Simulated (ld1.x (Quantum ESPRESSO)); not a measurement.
# PBE ultrasoft dataset for zirconium (Zr), scalar-relativistic all-electron reference.

ld1.x (Quantum ESPRESSO) 7.5 input, shortened:

```
&input
   title='Zr', zed=40., rel=1, dft='PBE', iswitch=3,
   config='[Kr] 4d2 5s2 5p0'
 /
 &inputp
   pseudotype=3, tm=.true., lloc=-2, rcloc=1.30,
   nlcc=.true., new_core_ps=.true., rcore=1.25,
   which_augfun='PSQ', rmatch_augfun=1.75
 /
6
4S  1  0   2.00   0.00  1.55  1.70  0.0
5S  2  0   2.00   0.00  1.55  1.70  0.0
4P  2  1   6.00   0.00  1.95  2.20  0.0
5P  3  1   0.00   0.00  1.95  2.20  0.0
4D  3  2   2.00   0.00  2.15  2.60  0.0
4D  3  2   0.00   1.90  2.15  2.60  0.0
 &test
   configts(1)='4s2 4p6 4d2 5s2 5p0'
 /
```

(1) Is a potential produced?

Results:

(1) No. ld1.x (Quantum ESPRESSO) 7.5 stopped with "find_q: problem finding q": no Bessel wave vectors were found that match the logarithmic derivative at the chosen radius.

Time and hardware: the calculation behind this lasted 0.17 s of wall time on one thread (processor not recorded).
